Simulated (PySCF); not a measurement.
# Magnetisability and related constants of `C(C=C)B(N)[AsH2]`, C3H9AsBN

Level of theory: PySCF 2.14.0, GIAO B3LYP/pcSseg-1 magnetisability, rotational g tensor and spin-rotation constants, non-relativistic, gas phase. Geometry: GFN2-xTB.

Input:
```
{"job": {"kind": "mag", "xc": "B3LYP", "basis": "pcSseg-1", "isotopologues": 2}, "charge": 0, "multiplicity": 1}
C      2.594510     0.394595     0.002246
C      1.358852     0.760489    -0.284278
C      0.372769    -0.056691    -1.053389
B     -0.920091    -0.370428    -0.168535
N     -1.358988    -1.677271    -0.074283
As    -1.853602     1.113933     0.861669
H      2.999912    -0.547245    -0.331996
H      3.259099     1.019847     0.574175
H      0.983921     1.719178     0.067406
H      0.055849     0.530628    -1.923688
H      0.857966    -0.960058    -1.431765
H     -2.163183    -1.957876     0.466451
H     -0.908925    -2.458625    -0.525663
H     -3.229547     0.529968     0.655830
H     -2.052957     1.967547    -0.361746
```
Coordinates are in Å.

Command: `OMP_NUM_THREADS=1 python excited_run.py task.json out`

Q: Show the output.

A: Atoms count from 0.
```
coarse grid: 55424 points
cycle   1  E = -2434.9571905736  dE = -3.027e-01  |g| = 8.679e-01  |ddm| = 3.475e+00
cycle   2  E = -2434.9298270344  dE =  2.736e-02  |g| = 8.037e-01  |ddm| = 9.983e-01
cycle   3  E = -2435.0337642679  dE = -1.039e-01  |g| = 1.638e-01  |ddm| = 6.710e-01
cycle   4  E = -2435.0394580036  dE = -5.694e-03  |g| = 5.276e-02  |ddm| = 1.637e-01
cycle   5  E = -2435.0400179119  dE = -5.599e-04  |g| = 1.132e-02  |ddm| = 3.915e-02
cycle   6  E = -2435.0400523318  dE = -3.442e-05  |g| = 1.469e-03  |ddm| = 1.335e-02
cycle   7  E = -2435.0400527866  dE = -4.547e-07  |g| = 8.509e-04  |ddm| = 2.332e-03
final grid: 117248 points
cycle   8  E = -2435.0399708630  dE =  5.058e-08  |g| = 1.097e-03  |ddm| = 2.626e-03
cycle   9  E = -2435.0399705538  dE =  3.092e-07  |g| = 1.551e-03  |ddm| = 2.295e-03
cycle  10  E = -2435.0399711771  dE = -6.234e-07  |g| = 1.719e-04  |ddm| = 1.319e-03
cycle  11  E = -2435.0399711850  dE = -7.891e-09  |g| = 1.746e-05  |ddm| = 1.498e-04
cycle  12  E = -2435.0399711851  dE = -7.094e-11  |g| = 5.862e-06  |ddm| = 2.564e-05
converged SCF energy = -2435.0399711851

Magnetisability tensor (1e-30 J/T^2)
    -1324.14      -10.70      -17.14
      -10.70    -1221.03       69.83
      -17.14       69.83    -1367.50
isotropic -1304.22   principal values   -1397.44  -1324.17  -1191.06
isotropic susceptibility -78.542 1e-6 cm^3/mol

Inertial axes            a          b          c
rot. const./GHz      3.2360     1.2494     0.9720
chi total           -78.418    -73.075    -84.134
chi diamagnetic    -477.556  -1035.193  -1300.637
chi paramagnetic    399.138    962.119   1216.503
quadrupole/D A       -4.515      8.152     -3.637
g nuclear            0.5959     0.5530     0.5546
g electronic        -0.6068    -0.5647    -0.5555
g total             -0.0109    -0.0117    -0.0009

Spin-rotation constants (kHz, H = +C I.J)
atom  isotope        aa         bb         cc
  3    11B        1.106      0.463      0.202
  4    14N        0.349      0.083      0.061
  5   75As        3.141      1.350      1.160
  6     1H       -0.099      0.017     -0.109
  7     1H       -0.299      0.056     -0.081
  8     1H       -0.124      0.049     -0.107
  9     1H       -0.344     -0.141      0.036
 10     1H       -0.134     -0.028     -0.122
 11     1H        0.026     -0.118     -0.088
 12     1H       -0.086     -0.031     -0.118
 13     1H       -0.105     -0.067     -0.107
 14     1H       -0.350     -0.121      0.013
  0    13C*       0.844      0.548      0.184
  1    13C*       1.032      0.630      0.206
  2    13C*       0.583      0.233      0.184
* in the singly substituted isotopologue

Isotopologues: g along a, b, c
2H    at 6,7,8,9,10,11,    -0.0091    -0.0104    -0.0008
13C   at 0                 -0.0107    -0.0115    -0.0009
```

The calculation is non-relativistic, which matters for the atoms heavier than Zn.

It took 31 s wall time on 1 thread of an Intel Xeon Platinum 8488C, shared host, peak memory 0.82 GiB.
